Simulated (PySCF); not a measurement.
Isomers of C9H14, one GFN2-xTB conformer each. Single-point energies are computed at PBE0/pcSseg-1 (PySCF, gas phase, no added dispersion term), electronic only.

```
                  SMILES  GFN2-xTB relative energy (kcal/mol)
           C=CC1=CCCCCC1                                  7.3
       C=C(C)C=C1CC(C)C1                                 15.8
            CC#CCC1CCCC1                                  8.1
        C=C/C=C(/C=C)CCC                                 30.0
C1CC1[C@]12CC[C@H](C1)C2                                  0.0
```

Conformers: `[CH2:1]=[CH:2][C:3]1=[CH:4][CH2:5][CH2:6][CH2:7][CH2:8][CH2:9]1` with C1–C2–C3–C4 168°, C3–C4–C5–C6 30°, C4–C5–C6–C7 -81°, C5–C6–C7–C8 43°, C6–C7–C8–C9 45°; `[CH2:1]=[C:2]([CH3:3])[CH:4]=[C:5]1[CH2:6][CH:7]([CH3:8])[CH2:9]1` with C1–C2–C4–C5 179°; `[CH3:1][C:2]#[C:3][CH2:4][CH:5]1[CH2:6][CH2:7][CH2:8][CH2:9]1` with C3–C4–C5–C6 62°, C4–C5–C6–C7 125°, C5–C6–C7–C8 23°, C6–C7–C8–C9 -39°, C7–C8–C9–C5 41°; `[CH2:1]=[CH:2]/[CH:3]=[C:4](/[CH:5]=[CH2:6])[CH2:7][CH2:8][CH3:9]` with C1–C2–C3–C4 -179°, C3–C4–C5–C6 -177°, C3–C4–C7–C8 92°, C4–C7–C8–C9 179°; `[CH2:1]1[CH2:2][CH:3]1[C@:4]12[CH2:5][CH2:6][C@H:7]([CH2:8]1)[CH2:9]2` with C2–C3–C4–C5 162°.

Task: What does PBE0/pcSseg-1 give for the same structures?

Result: 
| SMILES | PBE0/pcSseg-1 E (Eh) | PBE0/pcSseg-1 (kcal/mol) | GFN2-xTB (kcal/mol) | point group |
| --- | --- | --- | --- | --- |
| C=CC1=CCCCCC1 | -350.87561 | 0.0 | 7.3 | C1 |
| C1CC1[C@]12CC[C@H](C1)C2 | -350.85584 | 12.4 | 0.0 | C1 |
| CC#CCC1CCCC1 | -350.85422 | 13.4 | 8.1 | C1 |
| C=C/C=C(/C=C)CCC | -350.85298 | 14.2 | 30.0 | C1 |
| C=C(C)C=C1CC(C)C1 | -350.85067 | 15.7 | 15.8 | C1 |

GFN2-xTB puts C1CC1[C@]12CC[C@H](C1)C2 lowest instead; measured from each level's own lowest isomer, the values differ by up to 15.8 kcal/mol (C=C/C=C(/C=C)CCC: 30.0 against 14.2). As drawn, the highest has a four-membered ring, which the lowest lacks. Neighbours under 2.5 kcal/mol apart (C1CC1[C@]12CC[C@H](C1)C2 and CC#CCC1CCCC1; CC#CCC1CCCC1 and C=C/C=C(/C=C)CCC; C=C/C=C(/C=C)CCC and C=C(C)C=C1CC(C)C1) can change places with a better method, another conformer or zero-point energy.

Task: Which frontier levels, dipoles and rotational constants go with these structures?

Result: 
```tsv
SMILES	HOMO (eV, PBE0/pcSseg-1)	LUMO (eV)	dipole (D)	A, B, C (MHz)
C=CC1=CCCCCC1	-6.34	-0.48	0.78	3057, 1148, 915.5
C1CC1[C@]12CC[C@H](C1)C2	-7.57	1.54	0.07	3629, 1248, 1162
CC#CCC1CCCC1	-7.07	1.26	0.25	4249, 724.2, 653.1
C=C/C=C(/C=C)CCC	-6.12	-1.37	0.39	1783, 1086, 708.3
C=C(C)C=C1CC(C)C1	-6.14	-0.47	1.09	4227, 807.5, 714.8
```

Timing: 5 timed runs behind this (PBE0/pcSseg-1 NMR shielding; inputs of 23 atoms) took 42 to 73 s of wall time each (median 60 s), on one thread of Arm Neoverse N1 or Arm Neoverse V2 (where recorded). Some hosts were shared with other jobs, which can slow a run.
